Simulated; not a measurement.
The numbers below are computed, except where a source is named.
Problem. The mean radii <r> (bohr) of the occupied orbitals of an atom or ion are listed with their occupations. Level of theory: Dirac Kohn-Sham, PBE, spin-unpolarised, spherical densities, finite nucleus; Fermi nuclear charge, rms radius of each element as measured or else 0.836 A^(1/3) + 0.57 fm (a radial shooting solver on a logarithmic mesh with Libxc functionals).

orbital  occ.      <r>
1s1/2       2  0.01410
2s1/2       2  0.05833
2p1/2       2  0.04733
2p3/2       4  0.05721
3s1/2       2   0.1491
3p1/2       2   0.1399
3p3/2       4   0.1564
3d3/2       4   0.1346
3d5/2       6   0.1395
4s1/2       1   0.2932

Name the element and its charge. Open shells, if any, fill j = l - 1/2 first.

Solution. Z = 90, thorium, charge +61: Th61+ in [Ar] 3d10 4s1. The 1s radius gives Z: for a bare nucleus <r> = (2 gamma + 1)/(2Z) with gamma = sqrt(1 - (Z/c)^2), 0.01393 bohr for Z = 90, and screening makes it slightly larger (0.01410 here). The occupations add up to 29, and the charge is Z minus that.

The calculation behind this took 0.09 s of wall time on one thread (processor not recorded).
